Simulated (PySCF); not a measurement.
Species: N-methylpyrrolidin-2-one, C5H9NO.
Numbering: `[CH3:1][N:2]1[CH2:3][CH2:4][CH2:5][C:6]1=[O:7]`

NICS is the negative of the GIAO shielding at a point without a nucleus: at the ring centre (0) and 1 Å above and below it (1); zz is the component along the ring normal. Level: GIAO PBE0/pcSseg-1 (PySCF, non-relativistic, gas phase) on the GFN2-xTB geometry, one conformer.

Ring bond lengths (Å), with Mayer bond orders in brackets: N2–C3 1.443 (0.91), C3–C4 1.533 (1.01), C4–C5 1.528 (1.04), C5–C6 1.523 (0.96), C6–N2 1.350 (1.12).

Task: What do the NICS probes read (ppm)?

Result: 
| ring | type | NICS(0) | NICS(1), two faces | NICS(1)zz, two faces | rms pucker (Å) | centre to ring atoms, mean (Å) |
| --- | --- | --- | --- | --- | --- | --- |
| N2–C3–C4–C5–C6 | 5-membered ring with N; formal bonds all single | -5.2 | -2.8 / -3.4 | -2.5 / -3.3 | 0.12 | 1.25 |

Task: What do they say, and how far can they be read as aromaticity?

Result: 
- N2–C3–C4–C5–C6: mean NICS(1)zz -2.9 ppm, near zero. C3, C4, C5 have four or more neighbours, and the NICS criterion for π rings isn't applied.

Task: What are the shieldings of the ring atoms and their hydrogens in the same run (means over atoms taken as equivalent)?

Result: 
```json
{"atoms": "N2", "environment": "amide nitrogen", "σ isotropic (ppm)": "139.9", "principal values of the symmetric part, first atom (ppm)": "30.5, 157.3, 231.8"}
{"atoms": "C3", "environment": "sp3 carbon bound to nitrogen", "σ isotropic (ppm)": "135.2", "principal values of the symmetric part, first atom (ppm)": "107.7, 129.4, 168.4"}
{"atoms": "C4", "environment": "ring CH2 carbon", "σ isotropic (ppm)": "165.4", "principal values of the symmetric part, first atom (ppm)": "150.9, 169.9, 175.3"}
{"atoms": "C5", "environment": "sp3 carbon next to a carbonyl", "σ isotropic (ppm)": "153.6", "principal values of the symmetric part, first atom (ppm)": "132.6, 153.7, 174.4"}
{"atoms": "C6", "environment": "amide carbonyl carbon", "σ isotropic (ppm)": "13.1", "principal values of the symmetric part, first atom (ppm)": "-71.5, 40.4, 70.4"}
{"atoms": "H on C3 (×2)", "environment": "methylene hydrogen", "σ isotropic (ppm)": "28.41", "principal values of the symmetric part, first atom (ppm)": "24.0, 26.8, 34.1"}
{"atoms": "H on C4 (×2)", "environment": "methylene hydrogen", "σ isotropic (ppm)": "29.82", "principal values of the symmetric part, first atom (ppm)": "24.9, 27.9, 36.6"}
{"atoms": "H on C5 (×2)", "environment": "methylene hydrogen", "σ isotropic (ppm)": "29.52", "principal values of the symmetric part, first atom (ppm)": "25.8, 27.8, 35.0"}
```

Hardware: one thread of an Arm Neoverse V1, no GPU, on a shared host. Cost: 21 s wall. This is the whole shielding run at PBE0/pcSseg-1, SCF included.
